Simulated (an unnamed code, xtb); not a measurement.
One start relaxed at several levels (xtb for GFN2-xTB, else the unnamed code in def2-TZVP; correlated levels with the program's default frozen cores; the unnamed code runs unrestricted): AsH4, start shape: tetrahedral.

```xyz
5

As     0.0000     0.0000     0.0000
H      0.4616     0.9785     1.0299
H     -0.2282     0.7099    -1.2943
H     -1.2748    -0.6340     0.4516
H      1.0414    -1.0543    -0.1873
```
Charge 0, spin multiplicity 2.

Bonds are judged by distance (1.2 times the sum of covalent radii, 1.32 for bridging hydrogen, 1.5 where pieces are held stiffly; atoms across a flat four-ring of two O, N, S or halogen bridges, and doubly bridged s-block atoms, are not joined).

The multiplicity alone is fixed; the levels may sit in different spatial states.

```json
[
 {"level": "GFN2-xTB", "first stationary point": "minimum", "lowering from it (kcal/mol)": "0.0", "final structure": "same bonds, four-coordinate with largest angles of 178° and 93°", "point group": "C2v", "As–H bonds (Å)": "1.480 to 1.687", "lowest mode (cm⁻¹)": "513", "rough cost (core-s, shared machine)": "-"},
 {"level": "HF", "first stationary point": "minimum", "lowering from it (kcal/mol)": "0.0", "final structure": "same bonds, four-coordinate with largest angles of 170° and 99°", "point group": "C2v", "As–H bonds (Å)": "1.501 to 1.649", "lowest mode (cm⁻¹)": "716", "rough cost (core-s, shared machine)": "40"},
 {"level": "MP2", "first stationary point": "minimum", "lowering from it (kcal/mol)": "0.0", "final structure": "same bonds, four-coordinate with largest angles of 173° and 97°", "point group": "C2v", "As–H bonds (Å)": "1.499 to 1.635", "lowest mode (cm⁻¹)": "690", "rough cost (core-s, shared machine)": "100"},
 {"level": "CCSD(T)", "first stationary point": "very flat minimum (lowest mode 9 cm⁻¹; its symmetry is not resolved)", "lowering from it (kcal/mol)": "0.0", "final structure": "separated AsH3 + H (closest contact As···H 4.7 Å), [AsH3].[H]", "point group": "C3v", "As–H bonds (Å)": "1.519", "lowest mode (cm⁻¹)": "9", "rough cost (core-s, shared machine)": "2000"}
]
```

GFN2-xTB: This xTB method has no spin polarisation; the multiplicity only sets the occupations.
HF: At the end point <S²> = 0.79.
MP2: At the end point <S²> of the reference = 0.79.
CCSD(T): Another start of this set ends 1.66 kcal/mol lower at this level (four-coordinate with largest angles of 173° and 97°; C2v).
CCSD(T): At the end point <S²> of the reference = 0.75.
CCSD(T): Which piece holds the spin is not read from the run.
CCSD(T): Distances between the pieces and their soft modes are only loosely converged.
